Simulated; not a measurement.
System: sum formula NH₅F, charge 1, multiplicity 1. It need not be the lowest isomer of its formula. 
Structure (B3LYP-D3(BJ)/def2-TZVP minimum search):
```xyz
7

N      0.3126     1.2545    -0.3964
H      0.1873     0.2533    -0.1630
H     -0.5071     1.5886    -0.9098
H      1.1480     1.3799    -0.9732
F     -0.3512    -1.2873     0.4271
H     -0.2678    -2.2119     0.5097
H      0.4125     1.7944     0.4670
```
Charge +1, spin multiplicity 1.

Basis-set convergence of Hartree-Fock and CCSD(T) correlation energies (hartree) with the program. Valence correlation only, unless marked. No spin-orbit coupling. No relativistic terms.

```json
[
 {"basis": "cc-pVDZ", "functions": "-", "E(HF)": "-156.58570", "E(corr, CCSD(T))": "-0.41897"},
 {"basis": "cc-pVTZ", "functions": "130", "E(HF)": "(withheld)", "E(corr, CCSD(T))": "(withheld)"}
]
```

Question: What belongs in the gaps?

Answer: 
- cc-pVTZ, E(HF): -156.64031
- cc-pVTZ, E(corr, CCSD(T)): -0.53452
